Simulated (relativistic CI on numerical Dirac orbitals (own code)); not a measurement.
At: what numerical and physical settings do to a radial Dirac CI calculation

Reference input:

```
atom At  Z=85  charge=0  electrons=85
nucleus A=210  rms_radius_fm=5.5391
hamiltonian dirac-coulomb  breit=on  qed=on  c_scale=1
orbitals kli  potential=per-configuration
slater_scale 1
correlation none
mixing on
grid step=0.0125 r_max=259.4
scf mixing=0.4 start=green max_iterations=150 tolerance=2e-08 node_fill=0.05
configurations
  [Xe] 4f14 5d10 6s2 6p5
end
```

Computed lowest total energy -22862.05546 Ha, first excitation 24325.1 cm⁻¹, 12 SCF steps. Runs with settings changed; * marks those that are bad on purpose:

```csv
Changed,Outcome,Lowest level,ΔE (Ha),First excitation (cm⁻¹),SCF steps,Message
node fill of the KLI weights 0.2,converged,6p5 2P°_3/2,-0.00454,25134.9,11,
grid step 0.04,converged,6p5 2P°_3/2,0.000928,24325.0,12,
"iteration limit 30, start potential previous, end of the grid at 778.2 bohr",converged,6p5 2P°_3/2,1.32e-09,24325.1,12,
"node fill of the KLI weights 0.01, Breit term off, QED terms off",converged,6p5 2P°_3/2,-47.7,24458.8,12,
SCF tolerance 0.01 *,converged,6p5 2P°_3/2,4.04e-05,24320.3,7,
configuration list: no such shell *,refused,,,,0,configuration [Xe] 4f14 5d10 6s2 2d5: l must be smaller than n
```

With so few configurations and no correlation, terms lie too far apart (by 10 to 50 % near neutrality), their order can be wrong, and levels of other configurations are missing.
